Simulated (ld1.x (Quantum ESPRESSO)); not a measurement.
Pseudopotential generation for californium (Cf): PAW, LDA (PZ), scalar-relativistic.

Input for ld1.x (Quantum ESPRESSO) 7.5:

```
&input
   title='Cf', zed=98., rel=1, dft='PZ', iswitch=3,
   config='[Rn] 5f10 6d0.5 7s1.5 7p0',
   nld=4, rlderiv=3.60, eminld=-6.0, emaxld=5.0, deld=0.02
 /
 &inputp
   pseudotype=3, lpaw=.true., tm=.true., lloc=-1, rcloc=1.15,
   nlcc=.true., new_core_ps=.true., rcore=1.20,
   which_augfun='PSQ', rmatch_augfun_nc=.true.,
   file_pseudopw='Cf.UPF', file_wfcaegen='ae.wfc', file_wfcncgen='nc.wfc', file_beta='beta', file_chi='chi', file_wfcusgen='us.wfc'
 /
8
6S  1  0   2.00   0.00  1.65  1.75  0.0
7S  2  0   1.50   0.00  1.65  1.75  0.0
6P  2  1   6.00   0.00  3.05  3.30  0.0
7P  3  1   0.00   0.00  3.05  3.30  0.0
6D  3  2   0.50   0.00  1.95  2.70  0.0
6D  3  2   0.00   2.80  1.95  2.70  0.0
5F  4  3  10.00   0.00  1.00  1.20  0.0
5F  4  3   0.00   0.85  1.00  1.20  0.0
 &test
   configts(1)='5f10 6s2 6p6 6d0.5 7s1.5 7p0'
 /
```

Command:

```bash
ld1.x < Cf.in > Cf.out
```

Resulting log (shortened: banner, matrices, multipoles, cross overlaps and the repeated all-electron block are left out):

```
[... start of the log left out ...]
     s(5F/5F) =  1.000000  <r> =   1.2065  <r2> =    1.8539  r(max) =   0.8737
     s(6D/6D) =  1.000000  <r> =   3.9342  <r2> =   19.9195  r(max) =   2.4352
     s(7S/7S) =  1.000000  <r> =   3.9073  <r2> =   17.4043  r(max) =   3.2464
     s(7P/7P) =  1.000000  <r> =   6.3318  <r2> =   46.5467  r(max) =   5.0913

     ------------------------ End of All-electron run ------------------------

     --------------------- Generating PAW atomic setup --------------------

      Generating local potential from pseudized AE potential:
      Matching radius rcloc =   1.1500

      Local pseudo, rcloc= 1.150 Estimated cut-off energy=    19.07 Ry

      Computing core charge for nlcc:

       r > 1.21 : true rho core
      Core charge pseudized with two Bessel functions
      Integrated core pseudo-charge :  18.45
      Wfc-us  6S rcutus= 1.760  Estimated cut-off energy=    17.13 Ry
      Wfc-us  7S rcutus= 1.760  Estimated cut-off energy=    31.41 Ry
      Wfc-us  6P rcutus= 3.287  Estimated cut-off energy=     8.23 Ry
      Wfc-us  7P rcutus= 3.287  Estimated cut-off energy=    15.38 Ry
      Wfc-us  6D rcutus= 2.691  Estimated cut-off energy=    15.40 Ry
      Wfc-us  6D rcutus= 2.691  Estimated cut-off energy=    28.86 Ry
      Wfc-us  5F rcutus= 1.209  Estimated cut-off energy=   107.00 Ry
      Wfc-us  5F rcutus= 1.209  Estimated cut-off energy=   111.55 Ry

     Required augmentation: PSQ   radius:    3.300000

 %%%%%%%%%%%%%%%%%%%%%%%%%%%%%%%%%%%%%%%%%%%%%%%%%%%%%%%%%%%%%%%%%%%%%%%%%%%%%%
     Error in routine find_q (1):
     problem finding q
 %%%%%%%%%%%%%%%%%%%%%%%%%%%%%%%%%%%%%%%%%%%%%%%%%%%%%%%%%%%%%%%%%%%%%%%%%%%%%%

     stopping ...
```

The run stopped because no Bessel wave vectors were found for the pseudised augmentation function at its matching radius.

The run took about 0.69 s on one core of a shared server CPU.
